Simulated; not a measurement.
Reactions of `NC([SiH3])N[SiH3]`.

Program: an electronic-structure code. Geometries: PBE0-D4/def2-TZVP. ΔE: electronic, gas phase. CCSD(T)/CBS adds triple-zeta CCSD(T) − MP2 to the extrapolated MP2 energy (def2 sets, frozen cores). This one scheme is used for every species. DFT in def2-TZVPP. For Ga, Se outer-core shells are correlated without core-valence functions, which leaves a few kJ/mol of doubt a bond. Scalar relativity is left out up to krypton. One conformer a species, not always the lowest.

```json
{"reaction": "`NC([SiH3])N[SiH3]` + H₂ → `NC[SiH3]` + `N[SiH3]`", "PBE-D4 (eV)": "-0.78", "B2PLYP (eV)": "-0.99", "ωB97M-V (eV)": "-0.89", "r2SCAN-D4 (eV)": "-0.85"}
{"reaction": "`NC([SiH3])N[SiH3]` + `[SiH3][GaH][SH]` → `[SiH3][S][GaH][SiH3]` + `NCN[SiH3]`", "PBE-D4 (eV)": "-0.84", "B2PLYP (eV)": "-0.93", "ωB97M-V (eV)": "-0.87", "r2SCAN-D4 (eV)": "-0.89"}
{"reaction": "`NC([SiH3])N[SiH3]` + `CC(N)S` → `CC(S)N[SiH3]` + `NCN[SiH3]`", "PBE-D4 (eV)": "-0.75", "B2PLYP (eV)": "-0.91", "ωB97M-V (eV)": "-0.83", "r2SCAN-D4 (eV)": "-0.85"}
{"reaction": "`NC([SiH3])N[SiH3]` + `OCS[SiH3]` → `[SiH3]OCS[SiH3]` + `NCN[SiH3]`", "PBE-D4 (eV)": "-0.94", "B2PLYP (eV)": "-1.22", "ωB97M-V (eV)": "-1.13", "r2SCAN-D4 (eV)": "-1.09"}
{"reaction": "`NC([SiH3])N[SiH3]` + `CC[Si]O` → `CC[Si]O[SiH3]` + `NCN[SiH3]`", "PBE-D4 (eV)": "-1.04", "B2PLYP (eV)": "-1.32", "ωB97M-V (eV)": "-1.22", "r2SCAN-D4 (eV)": "-1.19"}
{"reaction": "`NC([SiH3])N[SiH3]` + `OC([SiH3])S` → `OC([SiH3])([SiH3])S` + `NCN[SiH3]`", "PBE-D4 (eV)": "-0.32", "B2PLYP (eV)": "-0.35", "ωB97M-V (eV)": "-0.34", "r2SCAN-D4 (eV)": "-0.34"}
{"reaction": "`NC([SiH3])N[SiH3]` + `C[Si](N)(O)[SiH3]` → `N[Si](O)([SiH3])[SiH3]` + `CNC(N)[SiH3]`", "PBE-D4 (eV)": "1.04", "B2PLYP (eV)": "1.26", "ωB97M-V (eV)": "1.32", "r2SCAN-D4 (eV)": "1.22"}
{"reaction": "`NC([SiH3])N[SiH3]` + H₂S → `NC(S)N[SiH3]` + SiH₄", "PBE-D4 (eV)": "0.03", "B2PLYP (eV)": "-0.01", "ωB97M-V (eV)": "0.05", "r2SCAN-D4 (eV)": "0.02"}
{"reaction": "`NC([SiH3])N[SiH3]` + `[OH][Al]([OH])[OH]` → `[OH][Al]([OH])[O][SiH3]` + `NCN[SiH3]`", "PBE-D4 (eV)": "-1.18", "B2PLYP (eV)": "-1.49", "ωB97M-V (eV)": "-1.37", "r2SCAN-D4 (eV)": "-1.37"}
{"reaction": "`NC([SiH3])N[SiH3]` + H₂Se → `NC([SiH3])[SeH]` + `N[SiH3]`", "PBE-D4 (eV)": "-0.21", "B2PLYP (eV)": "-0.28", "ωB97M-V (eV)": "-0.21", "r2SCAN-D4 (eV)": "-0.22"}
```

(1) Give the CCSD(T)/CBS values in the same order. (Best estimate.)

Largest T1 diagnostic: 0.014, for `[SiH3][GaH][SH]`.

## Answers

(1) Computed: -0.89, -0.92, -0.86, -1.15, -1.26, -0.36, 1.28, 0.04, -1.40, -0.27 eV.

Wall-clock times of runs on species here (2 to 15 atoms): PBE-D4/def2-TZVPP single point (25 runs), 0.1 to 14 s each on 2 to 4 threads, plus one NVIDIA H100 GPU for 3 of the runs; r2SCAN-D4/def2-TZVPP single point (25 runs), 0.2 to 15 s each on 2 to 4 threads, plus one NVIDIA H100 GPU for 3 of the runs; PBE0-D4/def2-TZVP relaxation (25 runs), 0.15 to 80 s each on 2 to 4 threads, plus one NVIDIA H100 GPU for 4 of the runs; PBE0-D4/def2-TZVP vibrational analysis (16 runs), 0.15 s to 4.2 min each on 2 to 4 threads. They ran on various AMD EPYC, Arm Neoverse and Intel Xeon processors (where recorded). Some hosts and some GPUs were shared, and the program was a development build.
